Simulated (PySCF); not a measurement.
Geometries of 3 isomers of C4H7ClSi, from PBE0-D3(BJ)/def2-SVP geometry optimisation, gas phase (PySCF 2.14.0). One conformer each, no zero-point energy, no frequencies.

Problem. Which isomer lies lowest at this level?
A.
```xyz
13
angstrom
Si    -1.834    0.106    0.278
C      0.023    0.211    0.623
C      0.826    1.099   -0.306
C      1.531    0.064   -0.786
Cl     2.746   -0.092   -1.980
C      0.878   -0.981    0.068
H     -2.470   -0.926    1.154
H     -2.047   -0.269   -1.154
H     -2.488    1.425    0.540
H      0.192    0.404    1.697
H      0.815    2.172   -0.508
H      1.531   -1.456    0.817
H      0.327   -1.765   -0.478
```
B.
```xyz
13
angstrom
C      2.094    0.155   -0.938
C      1.103   -0.539   -0.977
C     -0.101   -1.359   -0.987
C     -0.920   -1.196    0.295
Si    -1.668    0.534    0.588
Cl    -2.303   -2.353    0.251
H      2.979    0.765   -0.913
H     -0.726   -1.101   -1.859
H      0.172   -2.421   -1.106
H     -0.309   -1.487    1.163
H     -2.467    0.487    1.846
H     -0.589    1.558    0.715
H     -2.548    0.864   -0.571
```
C.
```xyz
13
angstrom
C      1.549   -1.182   -1.241
C      0.549   -1.767   -0.885
C     -0.668   -2.464   -0.504
Si    -2.171   -1.288   -0.733
C     -0.798   -3.762   -1.302
Cl    -2.305   -4.631   -0.896
H      2.437   -0.661   -1.548
H     -0.627   -2.714    0.572
H     -1.767    0.066   -0.257
H     -3.345   -1.756    0.056
H     -2.510   -1.236   -2.186
H      0.038   -4.442   -1.092
H     -0.820   -3.556   -2.381
```

Solution. A. That is `C1(=C[C@H](C1)[SiH3])Cl`, 15.8 kcal/mol below the next.

```tsv
SMILES	atoms numbered as above	E (Eh)	relative (kcal/mol)	relative (kJ/mol)	dipole (D)
[SiH3][C@@H]1C=C(Cl)C1	[SiH3:1][C@@H:2]1[CH:3]=[C:4]([Cl:5])[CH2:6]1	-905.47089	0.0	0.0	1.17
C#C[C@@H]([SiH3])CCl	[CH:1]#[C:2][C@@H:3]([SiH3:4])[CH2:5][Cl:6]	-905.44569	15.8	66.1	1.26
C#CC[C@@H]([SiH3])Cl	[CH:1]#[C:2][CH2:3][C@@H:4]([SiH3:5])[Cl:6]	-905.44345	17.2	72.0	1.30
```

As drawn, the lowest has a four-membered ring and a C=C bond outside aromatic rings, which the highest lacks; the highest has a C≡C bond, which the lowest lacks.

Timing: 3 timed runs behind this (PBE0-D3(BJ)/def2-SVP geometry optimisation; inputs of 13 atoms) needed 31 to 78 s of wall time each, on one thread of Arm Neoverse N1 or Arm Neoverse V1. The hosts were shared with other jobs.
